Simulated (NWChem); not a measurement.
|  | SMILES | formula | geometry optimised at |
|---|---|---|---|
| A | NC=C=CN | C3H6N2 | PBE-D3(BJ)/def2-SVP |
| B | [Sb]#[Sb] | Sb2 | PBE0/def2-SVP |
| C | [Cl][Be][F] | BeClF | B3LYP/6-31G* (spherical d) |
| D | S[SiH](Cl)Cl | SiH2SCl2 | PBE0/def2-SVP |

**Question.** Rank by vertical ionisation energy (ΔSCF), lowest first, as NWChem gives it at PBE/def2-SVP; def2 core potentials past Kr. Flexible species stand in one conformer each, which need not be the lowest.

**Answer.** A (7.35 eV), B (8.59 eV), D (9.96 eV), C (12.40 eV)
